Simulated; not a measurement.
Basis-set extrapolation for CH4BFOSi, SMILES `F[SiH]1BCO1` (PBE0-D4/def2-TZVP geometry, frozen core). Multiplicity 1, RHF reference.

```tsv
	def2-TZVPP	def2-QZVPP
HF	-528.275733	-528.296403
MP2 correlation	-0.854271	-0.924073
CCSD(T) correlation	-0.918201	not run
```

Energies in hartree. Use E(X) = E(∞) + A·exp(−7.88·√X) for Hartree–Fock and E(X) = E(∞) + B·X^(−2.97) for correlation, with X = 3 and 4, and add CCSD(T) minus MP2 of the smaller set to the MP2 limit.

What is the CCSD(T) energy at the basis-set limit?

HF limit: -528.296403 + (-0.020670) × 0.13774 = -528.29925. MP2 limit: -0.924073 + (-0.069802) × 0.74074 = -0.97578. Higher-order term: -0.918201 − (-0.854271) = -0.06393. Total: -529.33896 hartree, 380.8 kJ/mol below CCSD(T)/def2-TZVPP.

Wall-clock time of a run on this molecule: PBE0-D4/def2-TZVP vibrational analysis, 1.7 min. It ran on 2 threads of Intel Xeon 6975P-C. Shared host; development build.
